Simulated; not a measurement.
The gradient vanishes at this geometry of disulfane (point group C2h).

```xyz
4

S     -1.0345    -0.0249     0.7159
S      1.0345     0.0230    -0.7159
H     -1.7165     0.0094    -0.4372
H      1.7165    -0.0075     0.4374
```
Charge 0, spin multiplicity 3.

### Question
A frequency calculation with r2SCANh/def2-TZVP, unrestricted follows. What does it show?

### Answer
Minimum. Modes (cm⁻¹): 294, 418, 483, 652, 2727, 2728. At this level the state lies 47.0 kcal/mol above the end found at multiplicity 1. At this point <S²> = 2.01.
